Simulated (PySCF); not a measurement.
## Frontier orbitals and the lowest excitations

Compound: CoCp(CNMe)2, C9H11CoN2 (singlet state).
Structure used (PBE0-D3(BJ)/def2-SVP), in Å, numbered top down from 1:
```
atom  x, y, z in Å
Co1   -0.0126   -0.0117    0.6686
C2     1.1749    0.0800    2.3576
C3     0.4272   -1.1393    2.4017
C4    -0.9398   -0.7893    2.3742
C5    -1.0362    0.6466    2.3593
C6     0.2709    1.1836    2.3904
H7     2.2618    0.1532    2.3415
H8     0.8422   -2.1452    2.4165
H9    -1.7828   -1.4787    2.3664
H10   -1.9643    1.2160    2.3382
H11    0.5408    2.2378    2.3902
C12    1.2454   -0.0122   -0.5493
N13    2.1036   -0.0111   -1.3600
C14    3.0997    0.0088   -2.3412
H15    3.1551    0.9947   -2.8328
H16    2.9029   -0.7495   -3.1171
H17    4.0851   -0.2071   -1.8987
C18   -1.2585   -0.0210   -0.5618
N19   -2.0993   -0.0329   -1.3902
C20   -3.0812    0.0083   -2.3847
H21   -3.0007   -0.8619   -3.0572
H22   -2.9889    0.9216   -2.9964
H23   -4.0880   -0.0010   -1.9369
```

Method: TDDFT B3LYP/def2-SVPD, vertical, gas phase, core orbitals frozen in the response in PySCF.

Kohn–Sham orbitals with the atoms that hold most of them (Löwdin shares over 4%, at most four atoms; ? is withheld):

```json
{"orbital": "LUMO+2", "ε (eV)": "0.33", "atoms": "Co1 32%, C12 12%, C18 12%, N13 10%"}
{"orbital": "LUMO+1", "ε (eV)": "0.11", "atoms": "Co1 19%, C14 19%, C20 17%, H22 6%"}
{"orbital": "LUMO", "ε (eV)": "0.10", "atoms": "Co1 47%, C18 7%, C2 7%, C12 6%"}
{"orbital": "HOMO", "ε (eV)": "?", "atoms": "?"}
{"orbital": "HOMO-1", "ε (eV)": "-5.02", "atoms": "Co1 85%"}
{"orbital": "HOMO-2", "ε (eV)": "-5.58", "atoms": "Co1 81%"}
{"orbital": "HOMO-3", "ε (eV)": "-6.41", "atoms": "Co1 72%, N19 7%, N13 7%"}
```

Which atoms hold the HOMO, and with what shares?

Co1 (bonded to 7 C) 46%; C6 (bonded to 2 C, Co and H) 7%; C12 (bonded to Co and N) 6%; C3 (bonded to 2 C, Co and H) 6%. By element: cobalt 46%, carbon 20% or more.

What is the HOMO energy, and the HOMO–LUMO gap?

ε(HOMO) = -4.30 eV; the gap is 4.40 eV (0.1617 hartree).

How does S1 compare with the orbital gap of 4.40 eV?

S1 is at 2.47 eV (f = 0.0000), 1.93 eV below the gap, made of HOMO→LUMO (87%). Without the coupling terms of the response equations the lowest excitation would equal the gap.

For S1 the Löwdin share of cobalt is 46% in HOMO and 47% in LUMO.

Next come S2 at 2.75 eV (f 0.0069), HOMO-1→LUMO (86%); S3 at 3.11 eV (f 0.0014), HOMO-2→LUMO (67%), HOMO→LUMO+4 (17%); S4 at 3.46 eV (f 0.0001), HOMO→LUMO+4 (55%), HOMO-1→LUMO+2 (29%); S5 at 3.66 eV (f 0.0052), HOMO-1→LUMO+2 (62%), HOMO→LUMO+4 (17%), HOMO-2→LUMO (11%).

Löwdin shares depend on the basis, the more so with diffuse functions.

Time: 1.9 min wall, 4.3 min CPU (grids of density and orbitals included); peak memory 2.3 GiB. Hardware: 2 threads, Intel Xeon 6975P-C (x86_64), shared host with 192 logical CPUs at a one-minute load of 18.
